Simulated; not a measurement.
A set of 12 reactions (ligand exchange), with CCSD(T)/CBS values in kJ/mol:

```json
{"reaction": "`C=C([SiH3])CC` + `[CH3][In]([OH])[F]` → `[CH3][In]([F])[O][SiH3]` + `C=CCC`", "ΔE": "-110.1"}
{"reaction": "`C[BH][GeH2][Cl]` + `NCF` → `CBNCF` + `[Cl][GeH3]`", "ΔE": "-132.2"}
{"reaction": "`[SiH3][O][AlH][SiH3]` + `O[Si]O` → `O[Si]O[SiH3]` + `[AlH2][O][SiH3]`", "ΔE": "-90.3"}
{"reaction": "`B[BH][GeH3]` + `[SH][GeH3]` → `[GeH3][S][GeH3]` + `BB`", "ΔE": "-42.5"}
{"reaction": "`C=C([SiH3])CC` + `[OH][Ga]([OH])[SH]` → `[OH][Ga]([SH])[O][SiH3]` + `C=CCC`", "ΔE": "-102.8"}
{"reaction": "`CC(C)([SiH3])S` + `C1NCS1` → `[SiH3]N1CSC1` + `CC(C)S`", "ΔE": "-57.6"}
{"reaction": "`[CH3][GeH]([SiH3])[SH]` + `OC[TeH]` → `[SiH3]OC[TeH]` + `[CH3][GeH2][SH]`", "ΔE": "-66.1"}
{"reaction": "`BC[CH2][ZnH]` + `OB(S)Cl` → `BSB(O)Cl` + `C[CH2][ZnH]`", "ΔE": "-74.8"}
{"reaction": "`[SiH3]N([SiH2]Cl)[SiH2]Cl` + `N[SiH2]N` → `N[SiH2]N[SiH2]Cl` + `[SiH3]N[SiH2]Cl`", "ΔE": "-11.7"}
{"reaction": "`C[SiH]([SiH3])[AsH2]` + `O[SiH2][SeH]` → `O[SiH2][Se][SiH3]` + `C[SiH2][AsH2]`", "ΔE": "-61.1"}
{"reaction": "`N=C[CH2][SnH3]` + CH₃NH₂ → `C[NH][SnH3]` + `CC=N`", "ΔE": "1.1"}
{"reaction": "`CB(N)CCl` + `O[SiH3]` → `CB(N)O[SiH3]` + `CCl`", "ΔE": "-116.7"}
```

Computed with an electronic-structure code on PBE0-D4/def2-TZVP structures; ΔE is electronic, products minus reactants. CBS: MP2 limit from def2 TZ/QZ plus the TZ coupled-cluster correction, frozen cores. This one scheme is used for every species. Functionals use def2-TZVPP. B3LYP here is the variant with VWN-RPA as its local correlation; programs differ in this. def2 core potentials past Kr. For As, Ga, Ge, In, Se, Sn, Te outer-core shells are correlated without core-valence functions, which leaves a few kJ/mol of doubt a bond. Scalar relativity is left out up to krypton. Each species was taken in one conformer, which may not be the lowest.

(1) Give the mean, mean absolute and largest difference (level minus CCSD(T)/CBS, kJ/mol) for: B3LYP-D4, ωB97X-V, B2PLYP, PBE, r2SCAN, B3LYP, MP2/def2-TZVPP, SCS-MP2/def2-TZVPP, CCSD/def2-TZVPP, CCSD(T)/def2-TZVPP, HF/def2-QZVPP, MP2/def2-QZVPP, HF/CBS(def2), MP2/CBS(def2). (An estimate is asked.)

The largest T1 diagnostic in the set is 0.016, for `[CH3][In]([OH])[F]` (customary mark 0.02).

CCSD(T)/CBS is a level of theory with its own doubt, and the functionals carry their triple-zeta basis error, so these figures describe this set and don't rank the functionals.

Answers

(1) The calculation gave: 
```csv
level,mean,mean absolute,largest
B3LYP-D4,-1.1,2.5,-6.8
ωB97X-V,-0.3,1.8,3.7
B2PLYP,-4.0,4.2,-8.8
PBE,8.6,10.4,26.7
r2SCAN,1.4,2.9,6.7
B3LYP,-3.3,5.2,-15.1
MP2/def2-TZVPP,-2.6,3.4,-9.8
SCS-MP2/def2-TZVPP,-5.4,5.4,-14.1
CCSD/def2-TZVPP,-2.1,3.1,-5.4
CCSD(T)/def2-TZVPP,-0.2,1.2,-3.8
HF/def2-QZVPP,-17.7,18.6,-32.8
MP2/def2-QZVPP,-2.9,3.7,-10.7
HF/CBS(def2),-17.9,18.7,-33.0
MP2/CBS(def2),-2.4,3.8,-9.8
```

Wall-clock times of runs on species here (5 to 15 atoms): PBE0-D4/def2-TZVPP single point (46 runs), 0.6 to 9.5 s each on 2 to 4 threads, plus one NVIDIA H100 GPU for 2 of the runs; wB97X-V/def2-TZVPP single point (46 runs), 1.8 to 20 s each on 2 to 4 threads, plus one NVIDIA H100 GPU for 2 of the runs; CCSD(T)/def2-QZVPP single point (6 runs), 12 s to 2.1 min each on 2 threads, plus one NVIDIA H100 GPU for 4 of the runs; PBE0-D4/def2-TZVP vibrational analysis (31 runs), 14 s to 3.1 min each on 2 to 4 threads, plus one NVIDIA H100 GPU for one of the runs. They ran on various AMD EPYC, Arm Neoverse and Intel Xeon processors (where recorded). Some hosts and some GPUs were shared, and the program was a development build.
